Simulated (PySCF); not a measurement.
Compound: CH₆Cl₂GeSi.
Atom-mapped SMILES: `[Cl:1][CH:2]([Cl:3])[SiH2:4][GeH3:5]` (hydrogens: H6 on C2; H7, H8 on Si4; H9, H10, H11 on Ge5)

Level of theory: PBE0-D3(BJ)/def2-SVP geometry optimisation, gas phase (PySCF).

Q: Give the optimised bond lengths and angles.

A: 
```tsv
bond	length (Å)	order
Cl1–C2, C2–Cl3	1.784	single
C2–Si4	1.914	single
Si4–Ge5	2.380	single
C2–H6	1.098	single
Si4–H7, Si4–H8	1.494	single
Ge5–H9, Ge5–H10, Ge5–H11	1.538	single
```

Bonds in one row agree within 0.01 Å and their mean is given. Orders are formal, as drawn. A selection of angles:
```tsv
angle	degrees
Cl1–C2–Cl3	111.6
Cl1–C2–Si4	109.2
Cl1–C2–H6	106.7
Si4–C2–H6	113.4
C2–Si4–Ge5	108.6
C2–Si4–H7	107.7
Ge5–Si4–H7	111.7
H7–Si4–H8	109.2
Si4–Ge5–H9	110.3
H9–Ge5–H10	108.8
```

Torsions: Cl1–C2–Si4–Ge5 61° (synclinal).

Ge5 (germanium bonded to Si and 3 H) is tetrahedral (angles from 108.8° to 110.3°). Si4 (SiH2 silicon) is tetrahedral (angles from 107.6° to 111.9°).

Point group: Cs (tolerance 0.08 Å). No frequency check. One conformer, not necessarily the lowest.

Cost: the PBE0-D3(BJ)/def2-SVP geometry optimisation behind this (11 atoms in its input) took 44 s on one thread of Arm Neoverse V2, with a peak memory of 0.52 GiB. The host was shared with other jobs, which can slow a run.
